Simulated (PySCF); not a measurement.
**17O chemical shifts**

PySCF 2.14.0 with density-fitted response routines calculation with PBE0/pcSseg-1 with gauge-including orbitals and geometry: GFN2-xTB; one conformer, gas phase, equivalent nuclei averaged, non-relativistic Hamiltonian.

Shieldings were converted by a linear fit to measured shifts: 17O (scatter 10.7 ppm rms, 12.2 ppm with the 3 outliers that the fit left out vs liquid water, solution or neat liquid). Occasional misses reach two or three times the rms, and more in compound classes unlike the fitted ones.

Task: Give the 17O shifts of `C=C/C=C(\OC)C(F)F`, `C=CC[Si@H]([SiH3])O[SiH3]`, `C=CC(=C)COC(F)F`, `COP(=O)(OC)OC`, `N#C[C@@H]1[SiH2]O[SiH2]C1=O`.

Result: 
```tsv
compound	environment	δ (ppm)
C=C/C=C(\OC)C(F)F	ether oxygen	40.3
C=CC[Si@H]([SiH3])O[SiH3]	oxygen bonded to 2 Si	-32.0
C=CC(=C)COC(F)F	ether oxygen	64.9
[CH3:1][O:2][P:3](=[O:4])([O:5][CH3:6])[O:7][CH3:8]	O4: P=O oxygen	70.7
[CH3:1][O:2][P:3](=[O:4])([O:5][CH3:6])[O:7][CH3:8]	O2/5/7: oxygen bonded to C, P (×3)	28.5
[N:1]#[C:2][C@@H:3]1[SiH2:4][O:5][SiH2:6][C:7]1=[O:8]	O8: carbonyl oxygen	746.9
[N:1]#[C:2][C@@H:3]1[SiH2:4][O:5][SiH2:6][C:7]1=[O:8]	O5: oxygen bonded to 2 Si, in a 5-membered ring	-17.3
```

Time and hardware: 5 timed runs behind this (PBE0/pcSseg-1 NMR shielding; inputs of 13 to 19 atoms) took 20 to 53 s of wall time each (median 33 s), on one thread of various Arm Neoverse and Intel Xeon processors (where recorded). Some hosts were shared, so the times are rough.
